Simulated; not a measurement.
Consider the ligand exchange at the Al–C bond: `C[CH](C)[AlH][NH2]` + `BS` → `B[S][AlH][NH2]` + `CCC`.

Calculated with an electronic-structure code (gas phase, PBE0-D4/def2-TZVP geometries, no zero-point term in ΔE). CCSD(T)/CBS adds triple-zeta CCSD(T) − MP2 to the extrapolated MP2 energy (def2 sets, frozen cores). This one scheme is used for every species. DFT in def2-TZVPP. One conformer a species, not always the lowest.

`C[CH](C)[AlH][NH2]`:

```xyz
15

C     1.435    0.023    0.514
C     0.342    0.501   -0.439
C     0.484   -0.153   -1.815
Al   -1.475    0.268    0.282
N    -1.694   -0.370    1.919
H     1.357   -1.053    0.707
H     2.435    0.199    0.100
H     1.391    0.530    1.483
H     0.467    1.585   -0.579
H     0.386   -1.242   -1.756
H    -0.270    0.202   -2.524
H     1.468    0.052   -2.255
H    -2.792    0.616   -0.539
H    -2.586   -0.523    2.361
H    -0.948   -0.635    2.542
```

`BS`:

Cartesian coordinates in Å:
```
B -0.067 -0.507 0.274
S -0.647 0.914 -0.598
H -0.901 -1.293 0.598
H 1.089 -0.658 0.516
H 0.526 1.543 -0.789
```

`B[S][AlH][NH2]`:

```xyz
9

B    -1.137   -1.598    0.269
S    -1.848   -0.172   -0.525
Al   -0.132    1.226   -0.529
N     1.426    0.776    0.150
H    -1.845   -2.547    0.418
H    -0.003   -1.626    0.644
H    -0.336    2.654   -1.163
H     2.222    1.393    0.161
H     1.654   -0.107    0.575
```

`CCC`:

```xyz
11

C     0.832    0.271   -0.942
C    -0.207   -0.546   -0.192
C    -0.678    0.133    1.083
H     1.717    0.444   -0.323
H     0.433    1.249   -1.224
H     1.158   -0.232   -1.855
H    -1.067   -0.732   -0.845
H     0.207   -1.530    0.050
H    -1.424   -0.467    1.609
H    -1.127    1.107    0.867
H     0.157    0.303    1.770
```

```
           level  ΔE (kcal/mol)
       r2SCAN-D4          -30.1
          B97M-V          -30.6
          revPBE          -29.1
CCSD(T)/def2-SVP          -28.9
```

**Question.** What does CCSD(T)/CBS give? (Best estimate.)

**Answer.** The calculation gave: -30.3 kcal/mol. The listed levels differ from it by 0.2, -0.3, 1.2, 1.4 kcal/mol.

**Question.** What do rigid-rotor, harmonic-oscillator terms from PBE0-D4/def2-TZVP frequencies (298.15 K, 1 bar) make of the CCSD(T)/CBS value? (Best estimate.)

**Answer.** The program gave: ΔZPE = +2.3 kcal/mol, ΔH = -28.1 kcal/mol, ΔS = -4 J/(mol·K), ΔG = -27.8 kcal/mol. Modes under 50 cm⁻¹ make the entropy rough.

Largest T1 diagnostic among the species: 0.015.

At CCSD(T), def2-SVP lies +1.4 kcal/mol from the extrapolated value and def2-TZVPP +0.6 kcal/mol. In def2-TZVPP, CCSD(T) changes the Hartree–Fock value by +3.6 kcal/mol (the triples alone add +0.3 kcal/mol) and MP2 changes it by +2.7 kcal/mol. From PBE to PBE0 (25 % exact exchange), in def2-TZVPP and without D4, ΔE moves by −1.3 kcal/mol.

CCSD(T)/CBS has its own doubt, a few kJ/mol and more with outer-core shells, so smaller differences from it don't rank the levels.

Wall times of runs on species here (5 to 15 atoms): CCSD(T)/def2-SVP single point (4 runs), 0.3 to 20 s each on 2 threads; PBE0-D4/def2-TZVPP single point (4 runs), 0.55 to 7 s each on 2 threads, plus one NVIDIA H100 GPU for one of the runs; r2SCAN-D4/def2-TZVPP single point (4 runs), 1.2 to 8.1 s each on 2 threads, plus one NVIDIA H100 GPU for one of the runs; PBE0-D4/def2-TZVP relaxation (4 runs), 4.1 to 63 s each on 2 threads, plus one NVIDIA H100 GPU for one of the runs; CCSD(T)/def2-TZVPP single point (4 runs), 1.5 to 65 s each on 2 threads, plus one NVIDIA H100 GPU for one of the runs; PBE0-D4/def2-TZVP vibrational analysis (4 runs), 8 s to 3.3 min each on 2 threads, plus one NVIDIA H100 GPU for one of the runs. They ran on AMD EPYC 7R13 or Arm Neoverse V2 (where recorded). Some hosts and some GPUs were shared with other jobs. The program was a development build.
